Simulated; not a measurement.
Consider the silylene formation by 1,1-elimination: `O[SiH2][SiH2]CF` → `FC[SiH3]` + `O[SiH]`.

Computed with an electronic-structure code on PBE0-D4/def2-TZVP structures; ΔE is electronic, products minus reactants. CCSD(T)/CBS is the MP2 limit (def2-TZVPP, def2-QZVPP) plus CCSD(T) − MP2 in def2-TZVPP, frozen cores. This one scheme is used for every species. Functionals use def2-TZVPP. B3LYP here is the variant with VWN-RPA as its local correlation; programs differ in this. Each species was taken in one conformer, which may not be the lowest.

`O[SiH2][SiH2]CF`:

Z-matrix (Å, degrees):
```
Si
Si 1 2.351
O 1 1.655 2 112.0
H 1 1.490 2 109.3 3 123.8
H 1 1.485 2 109.8 3 -116.9
C 2 1.903 1 110.7 3 176.8
H 2 1.491 1 110.7 3 -62.0
H 2 1.491 1 111.0 3 58.0
H 3 0.958 1 117.5 2 65.4
F 6 1.392 2 110.2 1 53.8
H 6 1.095 2 111.5 1 173.8
H 6 1.095 2 111.0 1 -66.0
```

`FC[SiH3]`:

Z-matrix (Å, degrees):
```
C
Si 1 1.895
F 1 1.391 2 110.4
H 1 1.095 2 111.2 3 120.0
H 1 1.095 2 111.2 3 -120.0
H 2 1.484 1 110.0 3 60.5
H 2 1.484 1 110.0 3 -60.5
H 2 1.488 1 107.8 3 180.0
```

`O[SiH]`:

Z-matrix (Å, degrees):
```
O
Si 1 1.657
H 1 0.961 2 114.2
H 2 1.532 1 94.4 3 180.0
```

```json
{"level": "PBE-D4", "ΔE (kcal/mol)": "43.4", "difference from CCSD(T)/CBS": "1.8"}
{"level": "r2SCAN-D4", "ΔE (kcal/mol)": "46.2", "difference from CCSD(T)/CBS": "4.6"}
{"level": "PBE0-D4", "ΔE (kcal/mol)": "45.8", "difference from CCSD(T)/CBS": "4.2"}
{"level": "B3LYP-D4", "ΔE (kcal/mol)": "40.5", "difference from CCSD(T)/CBS": "-1.1"}
{"level": "ωB97X-V", "ΔE (kcal/mol)": "44.0", "difference from CCSD(T)/CBS": "2.4"}
{"level": "ωB97M-V", "ΔE (kcal/mol)": "39.1", "difference from CCSD(T)/CBS": "-2.5"}
{"level": "B2PLYP", "ΔE (kcal/mol)": "39.3", "difference from CCSD(T)/CBS": "-2.3"}
{"level": "PBE", "ΔE (kcal/mol)": "41.2", "difference from CCSD(T)/CBS": "-0.4"}
{"level": "r2SCAN", "ΔE (kcal/mol)": "45.6", "difference from CCSD(T)/CBS": "4.0"}
{"level": "PBE0", "ΔE (kcal/mol)": "43.9", "difference from CCSD(T)/CBS": "2.3"}
{"level": "B3LYP", "ΔE (kcal/mol)": "37.1", "difference from CCSD(T)/CBS": "-4.5"}
{"level": "HF/def2-TZVPP", "ΔE (kcal/mol)": "37.9", "difference from CCSD(T)/CBS": "-3.7"}
{"level": "MP2/def2-TZVPP", "ΔE (kcal/mol)": "42.7", "difference from CCSD(T)/CBS": "1.1"}
{"level": "SCS-MP2/def2-TZVPP", "ΔE (kcal/mol)": "40.2", "difference from CCSD(T)/CBS": "-1.4"}
{"level": "CCSD/def2-TZVPP", "ΔE (kcal/mol)": "39.6", "difference from CCSD(T)/CBS": "-2.0"}
{"level": "CCSD(T)/def2-TZVPP", "ΔE (kcal/mol)": "40.1", "difference from CCSD(T)/CBS": "-1.5"}
{"level": "HF/def2-QZVPP", "ΔE (kcal/mol)": "37.7", "difference from CCSD(T)/CBS": "-3.9"}
{"level": "MP2/def2-QZVPP", "ΔE (kcal/mol)": "43.5", "difference from CCSD(T)/CBS": "1.9"}
{"level": "SCS-MP2/def2-QZVPP", "ΔE (kcal/mol)": "41.2", "difference from CCSD(T)/CBS": "-0.4"}
{"level": "HF/CBS(def2)", "ΔE (kcal/mol)": "37.7", "difference from CCSD(T)/CBS": "-3.9"}
{"level": "MP2/CBS(def2)", "ΔE (kcal/mol)": "44.2", "difference from CCSD(T)/CBS": "2.6"}
{"level": "CCSD/CBS(def2)", "ΔE (kcal/mol)": "41.1", "difference from CCSD(T)/CBS": "-0.5"}
{"level": "CCSD(T)/CBS", "ΔE (kcal/mol)": "41.6", "difference from CCSD(T)/CBS": "0"}
```

Largest T1 diagnostic among the species: 0.016.

From PBE to PBE0 (25 % exact exchange), in def2-TZVPP and without D4, ΔE moves by +2.7 kcal/mol. In def2-TZVPP, CCSD(T) changes the Hartree–Fock value by +2.2 kcal/mol (the triples alone add +0.5 kcal/mol) and MP2 changes it by +4.8 kcal/mol. The D4 term adds +3.4 kcal/mol with B3LYP and +1.9 kcal/mol with PBE0; it sums over pairs of atoms, weighted by their polarisabilities, and B3LYP, whose exchange is more repulsive, gets the larger term.

CCSD(T)/CBS has its own doubt, a few kJ/mol and more with outer-core shells, so smaller differences from it don't rank the levels.

Wall times of runs on species here (4 to 12 atoms): PBE0-D4/def2-TZVPP single point (3 runs), 0.3 to 3.8 s each on 2 to 4 threads; B3LYP-D4/def2-TZVPP single point (3 runs), 0.4 to 6.5 s each on 2 to 4 threads; B97M-V/def2-TZVPP single point (2 runs), 1.1 to 7 s each on 2 to 4 threads; CCSD(T)/def2-QZVPP single point, 8.5 s on 4 threads; MP2/def2-QZVPP single point (2 runs), 10 to 30 s each on 2 to 4 threads; PBE0-D4/def2-TZVP vibrational analysis (2 runs), 6 to 55 s each on 2 to 4 threads. They ran on Arm Neoverse V1 or Arm Neoverse V2. The hosts were shared with other jobs. The program was a development build.
